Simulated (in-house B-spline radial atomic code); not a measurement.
# The oganesson ion Og²⁺: [He] 2s2 (2p1/2)2 (2p3/2)3 3s2 3p6 3d10 4s2 4p6 4d10 4f14 5s2 5p6 5d10 (5f5/2)6 (5f7/2)7 6s2 6p6 6d10 7s2 7p6 (with a hole in an inner shell)

All numbers are computed (Dirac-Hartree-Fock, average of the jj configuration; Fermi nucleus of rms radius 6.13519 fm) with a radial B-spline atomic code at the basis-set limit, not measured.

Z_r = [3n² - l(l+1)]/(2<r>); Z_e = n√(-2ε); the last column is Slater's effective charge. Values are occupation-weighted means over j. An effective charge above Z reflects the relativistic contraction of the inner shells.

```json
{"shell": "1s", "electrons": "2", "ε (eV)": "-223370", "<r> (bohr)": "0.008822", "Z_r": "170.04", "Z_e": "128.13", "Slater": "117.70"}
{"shell": "2s", "electrons": "2", "ε (eV)": "-47209", "<r> (bohr)": "0.03604", "Z_r": "166.49", "Z_e": "117.81", "Slater": "114.20"}
{"shell": "2p", "electrons": "5", "ε (eV)": "-37376", "<r> (bohr)": "0.03611", "Z_r": "138.46", "Z_e": "104.83", "Slater": "114.20"}
{"shell": "3s", "electrons": "2", "ε (eV)": "-13053", "<r> (bohr)": "0.09626", "Z_r": "140.24", "Z_e": "92.92", "Slater": "107.60"}
{"shell": "3p", "electrons": "6", "ε (eV)": "-10089", "<r> (bohr)": "0.1052", "Z_r": "118.77", "Z_e": "81.69", "Slater": "107.60"}
{"shell": "3d", "electrons": "10", "ε (eV)": "-7673.9", "<r> (bohr)": "0.1007", "Z_r": "104.29", "Z_e": "71.25", "Slater": "97.85"}
{"shell": "4s", "electrons": "2", "ε (eV)": "-3952.8", "<r> (bohr)": "0.2065", "Z_r": "116.25", "Z_e": "68.18", "Slater": "91.25"}
{"shell": "4p", "electrons": "6", "ε (eV)": "-2965.6", "<r> (bohr)": "0.2312", "Z_r": "99.48", "Z_e": "59.05", "Slater": "91.25"}
{"shell": "4d", "electrons": "10", "ε (eV)": "-2080.3", "<r> (bohr)": "0.2436", "Z_r": "86.19", "Z_e": "49.46", "Slater": "79.85"}
{"shell": "4f", "electrons": "14", "ε (eV)": "-1421.7", "<r> (bohr)": "0.23", "Z_r": "78.25", "Z_e": "40.89", "Slater": "68.45"}
{"shell": "5s", "electrons": "2", "ε (eV)": "-1153.2", "<r> (bohr)": "0.4056", "Z_r": "92.47", "Z_e": "46.03", "Slater": "61.35"}
{"shell": "5p", "electrons": "6", "ε (eV)": "-810.33", "<r> (bohr)": "0.4648", "Z_r": "78.54", "Z_e": "38.59", "Slater": "61.35"}
{"shell": "5d", "electrons": "10", "ε (eV)": "-483.24", "<r> (bohr)": "0.5266", "Z_r": "65.52", "Z_e": "29.80", "Slater": "47.85"}
{"shell": "6s", "electrons": "2", "ε (eV)": "-286.5", "<r> (bohr)": "0.7943", "Z_r": "67.99", "Z_e": "27.53", "Slater": "30.20"}
{"shell": "5f", "electrons": "13", "ε (eV)": "-221.62", "<r> (bohr)": "0.5941", "Z_r": "53.02", "Z_e": "20.18", "Slater": "36.80"}
{"shell": "6p", "electrons": "6", "ε (eV)": "-177.76", "<r> (bohr)": "0.9573", "Z_r": "55.36", "Z_e": "21.69", "Slater": "30.20"}
{"shell": "6d", "electrons": "10", "ε (eV)": "-74.011", "<r> (bohr)": "1.228", "Z_r": "41.55", "Z_e": "13.99", "Slater": "16.85"}
{"shell": "7s", "electrons": "2", "ε (eV)": "-59.975", "<r> (bohr)": "1.707", "Z_r": "43.06", "Z_e": "14.70", "Slater": "10.25"}
{"shell": "7p", "electrons": "6", "ε (eV)": "-32.293", "<r> (bohr)": "2.248", "Z_r": "32.25", "Z_e": "10.78", "Slater": "10.25"}
```

The least bound orbital is 7p3/2 at -27.09 eV, and it is also the most diffuse (<r> = 2.436 bohr). The part-filled 2p shell lies below the filled 7p shell in orbital energy.

The run behind this needed 2.9 s of wall time on one thread (processor not recorded).
